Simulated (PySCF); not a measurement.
## Substituent effects on chemical shifts

Parent skeleton `[CH3:1][SiH2:2][O:3][CH:4]=[CH:5][F:6]`; one hydrogen on atom 1 is replaced by X. Hydrogens on one atom are averaged.

[PySCF 2.14: GFN2-xTB geometry; shielding tensors at PBE0/pcSseg-1 (GIAO); equivalent nuclei averaged; one conformer; relativity neglected; no solvent]

Chemical shifts δ = σref − σ; TMS for 13C, 29Si, 1H; H2O for 17O; CFCl3 for 19F, all at this level.

Parent (X = H): C1 -2.7, Si2 -12.7, O3 60.7, C4 138.6, C5 153.5, F6 -189.6, H(C1) 0.35, H(Si2) 5.06, H(C4) 7.04 ppm. Effects are Δδ = δ(X) − δ(H), positive for deshielding.

Q: Give Δδ (ppm) for X = CH2OH, cBu, CF3, vinyl, iPr, isopropenyl, F, COCH3, cPr.

A: 
```csv
X,SMILES,C1,Si2,O3,C4,C5,F6,H(C1),H(Si2),H(C4)
CH2OH,OCC[SiH2]O/C=C\F,+24.5,+0.2,+24.7,-4.1,-10.2,+0.7,+0.85,+0.21,-1.20
cBu,F/C=C\O[SiH2]CC1CCC1,+31.6,-4.2,+19.0,-4.1,-9.7,+2.5,+0.43,+0.10,-1.17
CF3,F/C=C\O[SiH2]CC(F)(F)F,+29.2,-3.3,+24.3,-4.0,-8.6,+7.6,+1.71,+0.24,-1.05
vinyl,C=CC[SiH2]O/C=C/F,+29.4,+4.1,-1.9,+0.2,+0.2,+1.1,+1.45,-0.06,-0.01
iPr,CC(C)C[SiH2]O/C=C/F,+30.3,-11.8,-2.3,+3.7,-6.2,-5.1,+1.12,+0.11,+0.10
isopropenyl,C=C(C)C[SiH2]O/C=C/F,+32.8,-6.1,+1.8,+3.4,-6.0,-3.9,+1.89,-0.10,+0.12
F,F/C=C/O[SiH2]CF,+79.3,-11.5,-9.3,-0.7,+0.6,+3.2,+4.75,+0.04,-0.02
COCH3,CC(=O)C[SiH2]O/C=C/F,+40.7,-7.3,+0.9,+3.0,-5.8,-2.3,+2.37,-0.09,+0.11
cPr,F/C=C\O[SiH2]CC1CC1,+26.7,-0.8,+21.7,-6.4,-10.6,+19.6,+0.65,+0.29,-1.26
```

Q: Which position responds most, and to which substituents?

A: C1: from +24.5 ppm with CH2OH to +79.3 ppm with F.

Unscaled 19F shifts against computed CFCl3 carry errors that often reach 10 to 50 ppm. Experimental scales use liquid or dissolved standards, which lie at an offset from isolated H2O (liquid H2O: subtract about 36 ppm).

Timing: 10 timed runs behind this (PBE0/pcSseg-1 NMR shielding; inputs of 13 to 23 atoms) took 15 to 95 s of wall time each (median 34 s), on one thread of various AMD EPYC and Arm Neoverse processors. The hosts were shared with other jobs, which can slow a run.
